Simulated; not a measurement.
Values are calculated unless marked as measured or tabulated.
All-electron atom: Rn III in [Hg] 6p4.

Level of theory: scalar-relativistic Kohn-Sham, SCAN, spin-polarised, spherical densities, finite nucleus; open shells are filled with parallel spins first (spin-orbit coupling, left out, can overturn this in heavy ions); meta-GGA in the generalised Kohn-Sham scheme; Fermi nuclear charge, rms radius 5.6915 fm (a radial shooting solver on a logarithmic mesh with Libxc functionals).

Energy parts (Ry):
| part | energy |
|---|---|
| total | -47099.7068 |
| kinetic | 53974.3722 |
| electron-nucleus | -118014.2604 |
| Hartree | 17781.1548 |
| exchange-correlation | -840.9734 |

Orbitals (lengths in bohr, moments of r in powers of bohr):
orbital  occ.  eigenvalue (Ry)       <r^4>      <r>
1s up       1        -7253.207   2.786e-07  0.01504
1s down     1        -7253.203   2.786e-07  0.01504
2s up       1        -1324.439  0.00003933  0.06323
2s down     1        -1324.437  0.00003933  0.06323
2p up       3        -1123.340  0.00003378  0.05799
2p down     3        -1123.337  0.00003378  0.05799
3s up       1        -327.0058    0.001396   0.1630
3s down     1        -327.0031    0.001396   0.1630
3p up       3        -269.8602    0.001598   0.1659
3p down     3        -269.8570    0.001598   0.1659
3d up       5        -214.8878    0.001233   0.1507
3d down     5        -214.8843    0.001233   0.1507
4s up       1        -79.62649     0.02945   0.3565
4s down     1        -79.62285     0.02945   0.3565
4p up       3        -60.83622     0.03993   0.3812
4p down     3        -60.83302     0.03993   0.3812
4d up       5        -40.08342     0.05224   0.3986
4d down     5        -40.07875     0.05223   0.3986
4f up       7        -17.55395     0.07206   0.4072
4f down     7        -17.54714     0.07204   0.4072
5s up       1        -16.52151      0.6234   0.7701
5s down     1        -16.51885      0.6251   0.7707
5p up       3        -11.04681       1.057   0.8703
5p down     3        -11.04890       1.053   0.8704
5d up       5         -4.92551       2.800    1.075
5d down     5         -4.91182       2.699    1.070
6s up       1         -3.08351       20.21    1.827
6s down     1         -2.94068       19.22    1.801
6p up       3         -1.92328       45.50    2.228
6p down     1         -1.77441       48.50    2.250

The highest occupied level is 6p down at -24.142 eV. Summed over all electrons, <r^2> = 55.74 bohr^2, which gives a Langevin (diamagnetic) susceptibility term of -44.1 x 10^-6 cm^3/mol. For comparison, the ionisation energy in NIST's Atomic Spectra Database is 29 eV (semi-empirical). In exact Kohn-Sham theory the highest level is minus the ionisation energy, but local and semilocal functionals leave it too shallow, through self-interaction and a potential that decays too fast; potentials with the right tail come closer. The spin density at the nucleus is -18.68 e/bohr^3 (1s -0.73, 2s 0.28, 3s 1.49, 4s 2.38, 5s 8.23, 6s -30.32). The density falls to 0.001 e/bohr^3 at r = 3.99 bohr. Spin moment in Bohr magnetons: 2.

Time and hardware: the run behind this took 0.44 s of wall time on one thread (processor not recorded).
